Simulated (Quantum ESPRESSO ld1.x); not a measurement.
Values are calculated unless marked as measured or tabulated.
Species: Am II. Configuration: [Rn] 5f8 (not the ground configuration).

Level of theory: Dirac Kohn-Sham, LDA (Slater exchange, Perdew-Zunger correlation), spin-unpolarised, spherical densities, point nucleus; open shells fill j = l - 1/2 first (ld1.x of Quantum ESPRESSO 7.5).

Energy parts (hartree):
total: -30505.60
kinetic: 38145.89
electron-nucleus: -79484.23
Hartree: 11326.22
exchange-correlation: -493.48

Orbitals (lengths in bohr, moments of r in powers of bohr; r(90%) holds 90 % of the orbital's charge):
| orbital | occ. | eigenvalue (hartree) | r(90%) | small-component weight |
|---|---|---|---|---|
| 1s1/2 | 2 | -4602.72 | 0.0242 | 1.38e-01 |
| 2s1/2 | 2 | -870.205 | 0.0853 | 3.26e-02 |
| 2p1/2 | 2 | -839.890 | 0.0737 | 3.28e-02 |
| 2p3/2 | 4 | -674.723 | 0.0878 | 2.73e-02 |
| 3s1/2 | 2 | -221.882 | 0.207 | 1.12e-02 |
| 3p1/2 | 2 | -208.124 | 0.199 | 1.12e-02 |
| 3p3/2 | 4 | -169.746 | 0.226 | 9.59e-03 |
| 3d3/2 | 4 | -148.266 | 0.201 | 9.49e-03 |
| 3d5/2 | 6 | -140.625 | 0.209 | 9.10e-03 |
| 4s1/2 | 2 | -57.5433 | 0.435 | 4.14e-03 |
| 4p1/2 | 2 | -51.2967 | 0.437 | 4.03e-03 |
| 4p3/2 | 4 | -41.1190 | 0.490 | 3.41e-03 |
| 4d3/2 | 4 | -31.2674 | 0.495 | 3.20e-03 |
| 4d5/2 | 6 | -29.4172 | 0.510 | 3.05e-03 |
| 4f5/2 | 6 | -16.4353 | 0.512 | 2.71e-03 |
| 4f7/2 | 8 | -15.9398 | 0.520 | 2.65e-03 |
| 5s1/2 | 2 | -12.9557 | 0.884 | 1.38e-03 |
| 5p1/2 | 2 | -10.4691 | 0.924 | 1.28e-03 |
| 5p3/2 | 4 | -7.95275 | 1.04 | 1.05e-03 |
| 5d3/2 | 4 | -4.33393 | 1.18 | 8.49e-04 |
| 5d5/2 | 6 | -3.96128 | 1.22 | 7.99e-04 |
| 5f5/2 | 6 | -0.19996 | 2.45 | 3.39e-04 |
| 5f7/2 | 2 | -0.16137 | 2.68 | 3.12e-04 |
| 6s1/2 | 2 | -1.95378 | 2.00 | 3.23e-04 |
| 6p1/2 | 2 | -1.24682 | 2.29 | 2.51e-04 |
| 6p3/2 | 4 | -0.87270 | 2.73 | 1.78e-04 |

The highest occupied level is 5f7/2 at -4.391 eV. The density falls to 0.001 e/bohr^3 at r = 4.06 bohr.

Run time: the calculation behind this took 0.99 s on one thread (processor not recorded).
